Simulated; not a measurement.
`O[SiH2][SiH]([SiH3])S` + `C[SiH](O)F` → `C[SiH](F)O[SiH2]O` + `[SiH3][SiH2]S`  (cleavage of the Si–Si bond)

Isolated molecules relaxed with PBE0-D4/def2-TZVP; ΔE leaves out vibrations. CCSD(T)/CBS adds triple-zeta CCSD(T) − MP2 to the extrapolated MP2 energy (def2 sets, frozen cores). DFT in def2-TZVPP. Each species was taken in one conformer, which may not be the lowest.

| level | ΔE (eV) |
| --- | --- |
| r2SCAN-D4 | -1.30 |
| PBE0-D4 | -1.17 |
| HF/def2-TZVPP | -1.68 |
| HF/def2-QZVPP | -1.70 |

What does CCSD(T)/CBS give? (Estimate.)

Computed: -1.36 eV. The listed levels differ from it by 0.06, 0.19, -0.32, -0.34 eV.

Largest T1 diagnostic among the species: 0.013.

From PBE to PBE0 (25 % exact exchange), in def2-TZVPP and without D4, ΔE moves by −0.10 eV. The D4 term adds +0.04 eV with B3LYP and +0.02 eV with PBE0; it sums over pairs of atoms, weighted by their polarisabilities, and B3LYP, whose exchange is more repulsive, gets the larger term. In def2-TZVPP, CCSD(T) changes the Hartree–Fock value by +0.30 eV (the triples alone add +0.05 eV) and MP2 changes it by +0.27 eV.

B3LYP here is the variant with VWN-RPA as its local correlation; programs differ in this.

CCSD(T)/CBS has its own doubt, a few kJ/mol and more with outer-core shells, so smaller differences from it don't rank the levels.

Wall-clock times of runs on species here (9 to 13 atoms): PBE0-D4/def2-TZVPP single point (4 runs), 2.5 to 6 s each on 2 to 4 threads, plus one NVIDIA H100 GPU for one of the runs; PBE0-D4/def2-TZVP vibrational analysis (2 runs), 1.8 min each on 2 threads. They ran on AMD EPYC 7R13 or Arm Neoverse V1 (where recorded). Some hosts and some GPUs were shared with other jobs. The program was a development build.
